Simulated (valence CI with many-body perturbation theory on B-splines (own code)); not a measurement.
# Sg23+: calculated level list

Calculated by relativistic CI+MBPT: five valence electrons over a frozen Dirac-Fock core [Xe] 4f14 5d10, radial functions for each j: 7 s, 7 p, 7 d, 7 f, 4 g, 2 h, with the one-electron correlation potential Σ1, the two-electron term Σ2, the three-electron term Σ3, Breit, model QED; selected CI, second order for the rest, scaled by the run's own slope (own B-spline code, finite nucleus).

No measured spectrum was set against this ion. As an estimate, terms of the open shell hold to a few per cent of their energy, and close levels can change places; configurations with another count of f electrons can be misplaced by thousands of cm⁻¹. Among the levels kept, up to 1000 cm⁻¹ of a level comes from second order outside the variational space, and about a tenth of that is noise between levels of different J, which matters for small intervals. The start configuration was taken from a lighter ion of the sequence.

Levels 91 to 135 of 209, with energies above the lowest level, (5f5/2^3 6s^2) J=9/2. "Leading %" is the weight of the configuration and term that name the level; weights of strongly mixed levels are sums over their largest components and can fall short. In the jj column 3d3/2^4 stands for four electrons in 3d with j = 3/2.

```csv
No.,Configuration,Term,J,E (cm⁻¹),Leading %,Leading jj,Second component,g
91,5f⁴6s,⁴G,7/2,188850,31,5f5/2^3 5f7/2 6s (59 %),20 % 5f⁴6s ⁴H,1.041
92,5f⁴6s,⁴M,19/2,188970,61,5f5/2^2 5f7/2^2 6s (97 %),31 % 5f⁴6s ⁴L,1.092
93,5f⁴6s,⁴H,7/2,189570,27,5f5/2^2 5f7/2^2 6s (78 %),17 % 5f⁴6s ⁴G,0.976
94,5f⁴6s,⁴F,3/2,189900,42,5f5/2^2 5f7/2^2 6s (88 %),26 % 5f⁴6s ⁶G,0.545
95,5f⁴6s,⁴F,5/2,190200,46,5f5/2^2 5f7/2^2 6s (87 %),18 % 5f⁴6s ⁴G,0.963
96,5f⁴6s,⁴L,17/2,191560,53,5f5/2^2 5f7/2^2 6s (94 %),32 % 5f⁴6s ²L,1.064
97,5f⁴6s,⁴H,11/2,192470,35,5f5/2^2 5f7/2^2 6s (67 %),16 % 5f⁴6s ⁴I,1.062
98,5f⁴6s,⁴F,9/2,193420,27,5f5/2^2 5f7/2^2 6s (85 %),14 % 5f⁴6s ²G,1.117
99,5f⁴6s,⁴I,13/2,193760,50,5f5/2^2 5f7/2^2 6s (91 %),26 % 5f⁴6s ⁴H,1.108
100,5f⁴6s,⁴G,9/2,194260,22,5f5/2^3 5f7/2 6s (53 %),19 % 5f⁴6s ⁴I,1.041
101,5f⁴6s,⁴F,3/2,194630,35,5f5/2^2 5f7/2^2 6s (65 %),22 % 5f⁴6s ⁴D,1.068
102,5f⁴6s,⁴F,3/2,195560,34,5f5/2^2 5f7/2^2 6s (95 %),30 % 5f⁴6s ⁴P,1.057
103,5f⁴6s,²L,15/2,195620,41,5f5/2^2 5f7/2^2 6s (82 %),29 % 5f⁴6s ⁴L,1.004
104,5f³6s²,²F°,5/2,195670,89,5f5/2 5f7/2^2 6s^2 (62 %),6 % 5f³6s² ²D°,0.891
105,5f⁴6s,⁴F,5/2,196400,23,5f5/2^3 5f7/2 6s (55 %),22 % 5f⁴6s ⁴G,1.000
106,5f⁴6s,⁴F,7/2,198330,44,5f5/2^2 5f7/2^2 6s (76 %),24 % 5f⁴6s ⁴D,1.225
107,5f⁴6s,⁴M,17/2,198890,40,5f5/2^2 5f7/2^2 6s (82 %),24 % 5f⁴6s ²L,1.016
108,5f³6s²,²F°,7/2,199600,69,5f7/2^3 6s^2 (79 %),19 % 5f³6s² ²G°,1.111
109,5f⁴6s,²P,1/2,199860,38,5f5/2^2 5f7/2^2 6s (82 %),26 % 5f⁴6s ⁴P,0.924
110,5f⁴6s,⁴F,5/2,200600,32,5f5/2^2 5f7/2^2 6s (92 %),28 % 5f⁴6s ⁴G,0.938
111,5f⁴6s,²F,7/2,201240,23,5f5/2^2 5f7/2^2 6s (79 %),18 % 5f⁴6s ⁴D,1.151
112,5f⁴6s,⁴I,15/2,201570,44,5f5/2^2 5f7/2^2 6s (92 %),18 % 5f⁴6s ²L,1.099
113,5f⁴6s,⁴H,9/2,201760,28,5f5/2^2 5f7/2^2 6s (91 %),13 % 5f⁴6s ⁴G,1.043
114,5f⁴6s,⁴H,13/2,202460,29,5f5/2^2 5f7/2^2 6s (60 %),18 % 5f⁴6s ⁴K,1.118
115,5f⁴6s,²I,11/2,202580,30,5f5/2^2 5f7/2^2 6s (74 %),16 % 5f⁴6s ⁴I,1.017
116,5f⁴6s,⁴D,3/2,202860,27,5f5/2^2 5f7/2^2 6s (50 %),26 % 5f⁴6s ⁴F,1.071
117,5f⁴6s,⁴M,21/2,204870,67,5f5/2^2 5f7/2^2 6s (85 %),33 % 5f⁴6s ²N,1.109
118,5f⁴6s,⁴H,13/2,205000,25,5f5/2^2 5f7/2^2 6s (85 %),19 % 5f⁴6s ²I,1.120
119,5f⁴6s,⁴H,9/2,205500,22,5f5/2^2 5f7/2^2 6s (80 %),18 % 5f⁴6s ⁴G,1.120
120,5f⁴6s,⁴G,5/2,205700,33,5f5/2^2 5f7/2^2 6s (84 %),25 % 5f⁴6s ⁴F,0.949
121,5f⁴6s,²G,9/2,206310,28,5f5/2^2 5f7/2^2 6s (48 %),23 % 5f⁴6s ⁴G,1.099
122,5f⁴6s,⁴H,7/2,207820,32,5f5/2^2 5f7/2^2 6s (77 %),22 % 5f⁴6s ⁴G,0.943
123,5f⁴6s,²I,11/2,208360,26,5f5/2^2 5f7/2^2 6s (85 %),22 % 5f⁴6s ⁴H,1.030
124,5f⁵,⁴G°,5/2,210300,36,5f5/2^5 (87 %),28 % 5f⁵ ⁶H°,0.659
125,5f⁴6s,²K,13/2,210470,40,5f5/2^2 5f7/2^2 6s (78 %),24 % 5f⁴6s ²I,1.041
126,5f⁴6s,⁴G,11/2,210960,21,5f5/2^2 5f7/2^2 6s (59 %),21 % 5f⁴6s ⁴H,1.137
127,5f⁴6s,⁴G,7/2,211910,45,5f5/2^2 5f7/2^2 6s (77 %),11 % 5f⁴6s ⁴F,1.102
128,5f⁴6s,⁴K,15/2,212480,40,5f5/2 5f7/2^3 6s (63 %),23 % 5f⁴6s ²L,1.070
129,5f⁴6s,⁴G,9/2,212850,50,5f5/2^2 5f7/2^2 6s (70 %),10 % 5f⁴6s ⁴H,1.128
130,5f⁴6s,²N,19/2,214150,46,5f5/2^2 5f7/2^2 6s (87 %),30 % 5f⁴6s ²M,1.020
131,5f⁴6s,⁴H,7/2,214760,23,5f5/2^2 5f7/2^2 6s (77 %),20 % 5f⁴6s ⁴F,1.043
132,5f⁴6s,²M,17/2,215590,31,5f5/2 5f7/2^3 6s (52 %),25 % 5f⁴6s ⁶I,1.100
133,5f⁴6s,²H,11/2,216530,29,5f5/2^2 5f7/2^2 6s (68 %),15 % 5f⁴6s ²I,1.065
134,5f⁴6s,⁴F,7/2,216860,33,5f5/2^2 5f7/2^2 6s (64 %),13 % 5f⁴6s ⁴G,1.141
135,5f⁴6s,²D,5/2,217080,29,5f5/2^2 5f7/2^2 6s (51 %),22 % 5f⁴6s ⁴F,1.219
```

Where two levels of one J and parity lie close, their mixing, g and order are uncertain.

The run behind this needed 32 min (wall time) on one thread of Intel Xeon at 2.3 GHz. The host was shared with other jobs, which can slow a run.
